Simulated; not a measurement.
PBE exchange is replaced step by step with exact exchange (0 % is PBE, 25 % PBE0; no dispersion term), basis def2-SVP. System: Al10Sb9Cl3. Charge 0, multiplicity 1. Geometry: PBE-D4/def2-SVP.

Geometry of the singlet:

Cartesian coordinates in Å:
```
Al 3.053 -0.135 -3.020
Al 2.179 -1.149 1.625
Al 1.648 1.827 -3.719
Al 0.848 0.292 -0.911
Al -0.829 3.055 0.490
Al -1.622 0.054 -2.153
Al -2.475 0.562 2.368
Al 0.097 -2.361 -1.589
Al -1.189 -0.878 0.453
Al -0.776 -0.902 3.623
Sb 1.187 -0.526 -4.942
Sb 2.668 -1.800 -1.022
Sb 0.636 -3.032 2.739
Sb -1.162 -1.913 -3.911
Sb -0.379 2.427 -2.152
Sb 0.505 1.041 1.743
Sb -3.417 2.700 1.067
Sb -3.629 0.118 -0.287
Sb -1.153 -3.512 0.502
Cl 4.030 -0.598 2.546
Cl 0.030 4.961 0.958
Cl -0.248 -0.232 5.592
```

In the def2 sets Sb takes a core potential; there is no spin–orbit coupling. Single mean-field runs in def2-SVP are fitted with def2-universal-jkfit. The restricted singlet is unstable towards broken spin symmetry in Hartree–Fock (as tested in another run); at PBE-D4/def2-SVP, PBE with 5 % exact exchange/def2-SVP, PBE with 10 % exact exchange/def2-SVP, PBE with 15 % exact exchange/def2-SVP and others this wasn't settled.

```
exact exchange (%)  HOMO (eV)  LUMO (eV)  gap (eV)
                 0      -5.10      -4.26      0.84
                10      -5.40      -4.14      1.26
                15      -5.54      -4.07      1.47
                25      -5.85      -3.93      1.91
                35      -6.15      -3.79      2.36
                50      -6.62      -3.56      3.06
```

(1) Fit a straight line to the column «gap (eV)» against the share of exact exchange and predict its value at 5 %.

## Answers

(1) With x = exact exchange (%) and y = gap (eV): mean x = 22.5, mean y = 1.817; Σ(x − x̄)(y − ȳ) = 72.75, Σ(x − x̄)² = 1638; slope b = 0.04441, intercept a = ȳ − b·x̄ = 0.8178. The residuals of the fitted rows reach 0.02. At x = 5 the line gives 0.8178 + (0.04441 × 5) = 1.04; the run gave 1.05, 0.01 more than the line.

Run times: 7 timed runs behind this (inputs of 22 atoms) took 6 to 8 s of wall time each (median 6.5 s), on one NVIDIA H100 GPU, with 2 threads of AMD EPYC 7R13. Among them: PBE-D4/def2-SVP single point, 8 s. Launch command: `dft run in.yaml --threads 2 --pin off --events-out ev --progress --plain --max-ram 32768MiB --backend cuda --devices 0, --max-vram 18GiB`. The hosts and some GPUs were shared with other jobs. The program was a development build.
